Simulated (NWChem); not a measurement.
```json
[
 {"": "A", "SMILES": "Br/C(=C/Cl)F", "formula": "C2HBrClF", "geometry optimised at": "PBE-D3(BJ)/def2-SVP"},
 {"": "B", "SMILES": "[PH2][AlH][PH2]", "formula": "AlP2H5", "geometry optimised at": "PBE0/def2-SVP"},
 {"": "C", "SMILES": "O[Si@H]1CCO1", "formula": "C2H6O2Si", "geometry optimised at": "PBE0/def2-SVP"},
 {"": "D", "SMILES": "[F][W]([OH])(=[NH])=[O]", "formula": "WNH2O2F", "geometry optimised at": "PBE-D3(BJ)/def2-SVP"}
]
```

Q: Rank by dipole moment, lowest first, as NWChem gives it at PBE0/def2-SVP; def2 core potentials past Kr. Flexible species stand in one conformer each, which need not be the lowest.

A: A (1.34 D), B (1.69 D), C (2.26 D), D (3.28 D)
